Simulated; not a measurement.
Ac17+, configuration [Xe] 4f14 5d4 (the NIST ground configuration). Calculated with a radial shooting solver on a logarithmic mesh with Libxc functionals: scalar-relativistic Kohn-Sham, PBEsol, spin-polarised, spherical densities, finite nucleus; open shells are filled with parallel spins first (spin-orbit coupling, left out, can overturn this in heavy ions); Fermi nuclear charge, rms radius 5.6697 fm.

Normalised radial functions P(r) = r R(r), r in bohr:

```
   r/bohr * 4f down, o 5p down, + 5d up (the largest magnitude, 1.69, reaches the edge; | marks zero, & curves that meet)
 0.001267                             &
  0.00165                             &
 0.002165                             &
 0.002842                             &
 0.003701                             &o
 0.004858                             &o
 0.006377                             &o
 0.008303                             & o
   0.0109                             &  o
  0.01419                             &   o
  0.01863                             *+   o
  0.02445                             *+    o
  0.03184                             * +    o
  0.04179                             |*  +o
  0.05485                             | &   +
  0.07142                          o  |  *    +
  0.09375                     o       |     * +
   0.1221                    o        |     +    *
   0.1602                         o   +                *
   0.2103                      +      |     o                *
   0.2739                 +           |            o             *
   0.3595                    +        |       o                 *
   0.4681                       o     | +                  *
   0.6144         o                   |            * +
   0.8064        o                    |     *              +
     1.05                o            | *             +
    1.378                        o    *       +
    1.809                            o* +
    2.356                             &
```

4f down: eigenvalue -625.66 eV, 0 radial nodes, <r> = 0.374 bohr, 90 % of the charge inside 0.580 bohr. 5p down: eigenvalue -475.60 eV, 3 radial nodes at r = 0.0623, 0.178, 0.424 bohr, <r> = 0.762 bohr, 90 % of the charge inside 1.07 bohr. 5d up: eigenvalue -376.05 eV, 2 radial nodes at r = 0.163, 0.446 bohr, <r> = 0.856 bohr, 90 % of the charge inside 1.22 bohr.

Time and hardware: the run behind this took 0.23 s of wall time on one thread (processor not recorded).
